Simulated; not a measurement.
The numbers below are computed, except where a source is named.
Polarisability of the dubnium ion Db2+, [Rn] 5f14 6d2 7s1, at imaginary frequency. Code: a radial shooting solver on a logarithmic mesh with Libxc functionals. Model: scalar-relativistic Kohn-Sham, PBE, spin-polarised, spherical densities, finite nucleus; open shells are filled with parallel spins first (spin-orbit coupling, left out, can overturn this in heavy ions); Fermi nuclear charge, rms radius 5.96 fm (estimated from 0.836 A^(1/3) + 0.57 fm). Response by self-consistent Sternheimer equations with the Hartree and adiabatic LDA kernel, the relativistic mass of each level held fixed and spin-orbit coupling left out.

w (hartree),alpha1(iw) (bohr^3)
0.00266,23.32
0.0143,23.28
0.0360,23.07
0.0697,22.41
0.118,20.96
0.186,18.48
0.280,15.18
0.413,11.68
0.605,8.553
0.892,6.016
1.35,4.026
2.12,2.478
3.59,1.320
6.94,0.5353
17.5,0.1232

Static values: alpha1 = 23.32 bohr^3 (3.456 angstrom^3; uncoupled 37.19). C6 = 188.9, triple-dipole C9 = 2898 atomic units. One-pole (London) frequency 4 C6 / (3 alpha1^2) = 0.463 hartree, against 0.715 for minus the highest occupied eigenvalue.

Cost: the calculation behind this took 6.6 s on one thread (processor not recorded).
